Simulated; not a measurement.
A structure drawn as `C[SiH2][SiH](C)F`, with this starting geometry:

Cartesian coordinates in Å:
```
C 1.327 1.558 0.393
Si -0.447 1.160 0.733
Si -1.103 -0.538 -0.710
C -0.016 -2.025 -0.424
F -2.607 -0.985 -0.460
H 1.684 2.394 1.096
H 1.448 1.930 -0.599
H 1.973 0.674 0.525
H -1.354 2.334 0.585
H -0.573 0.673 2.164
H -0.961 -0.114 -2.154
H -0.121 -2.385 0.615
H 1.066 -1.839 -0.637
H -0.318 -2.837 -1.126
```

Total charge 0; spin multiplicity 1.

(1) Does it keep its bonds when the program relaxes it at PBE-D4/def2-SVP and then PBE0-D4/def2-TZVP?

(2) Give the relaxed structure. (An estimate is asked.)

Atoms count as bonded under 1.1 times the sum of their covalent radii (H–H under 0.85 Å, pairs among N, O and F under 1.55 Å), and a drawn bond as lost past 1.3 times.

Results:

(1) Yes, every drawn bond is still there and no new one forms.

(2) The calculation gave: 
Z-matrix (Å, degrees):
```
C
Si 1 1.880
H 1 1.092 2 110.9
H 1 1.092 2 110.7 3 -119.9
H 1 1.092 2 110.9 3 120.2
Si 2 2.347 1 110.2 3 -60.4
H 2 1.490 1 110.2 3 178.3
H 2 1.492 1 109.9 3 59.8
F 6 1.612 2 109.3 1 -178.6
C 6 1.863 2 112.3 1 61.0
H 6 1.492 2 110.6 1 -61.6
H 10 1.092 6 111.3 2 57.8
H 10 1.094 6 110.1 2 -62.0
H 10 1.093 6 110.9 2 178.6
```
No frequency check was run.

Wall time of a run on this molecule (14 atoms): PBE0-D4/def2-TZVP relaxation, 22 s. It ran on 4 threads of Arm Neoverse V2. The host was shared, and the program was a development build.
